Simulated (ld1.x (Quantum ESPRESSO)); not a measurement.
# Transferability test, TM potential for neptunium (Np)

```json
{
 "Element": "Np",
 "Generator": "ld1.x (Quantum ESPRESSO) 7.5",
 "Type": "norm-conserving Troullier–Martins (Kleinman–Bylander form)",
 "Functional": "BLYP",
 "Relativity": "scalar-relativistic",
 "Frozen core": "[Xe] 4f14 5d10",
 "Valence charge": "15",
 "Reference configuration": "5f4 6s2 6p6 6d1 7s1 7p0 (charge +1)",
 "Partial waves": "6p (bound): rc 2.05 bohr; 6d (bound): rc 2.50 bohr; 5f (bound): rc 1.10 bohr; 6s (bound): rc 2.05 bohr",
 "Local potential": "the s channel",
 "Core correction": "Bessel-smoothed model core inside 0.90 bohr"
}
```

Occupied shells without a wave of their own: 7s. They enter only through the test configuration that unscreens the potential, and ld1.x also counts them in the model core charge.

Energies are relative to the spin-unpolarised reference configuration 5f4 6s2 6p6 6d1 7s1 7p0; without spin polarisation the order of configurations can differ from experiment.

ld1.x takes every shell without a wave as core, so the model core holds the 7s electrons as well and exchange and correlation see them twice. This cancels in the reference configuration, but the file is broken for other ones, and its errors say nothing about a proper core correction.

```tsv
valence configuration	charge	ΔE all-electron (eV)	error AE − PS (meV)
5f4 6s2 6p6 6d1 7s2 7p0	0	-6.742	+608
5f4 6s2 6p6 6d1 7s0 7p0	+2	12.323	-1122
5f4 6s2 6p6 6d0 7s0 7p0	+3	30.655	-1580
5f4 6s2 6p6 6d1 7s1.5 7p0	+0.5	-4.030	+359
5f4 6s2 6p6 6d2 7s0 7p0	+1	1.751	-801
5f3 6s2 6p6 6d2 7s2 7p0	0	-3.577	+835
5f4 6s2 6p6 6d1 7s0 7p1	+1	4.162	-858
```

The potential misses its own reference levels by up to 0.8 eV.

Run time: the run behind this took 2.6 s on one thread (processor not recorded).
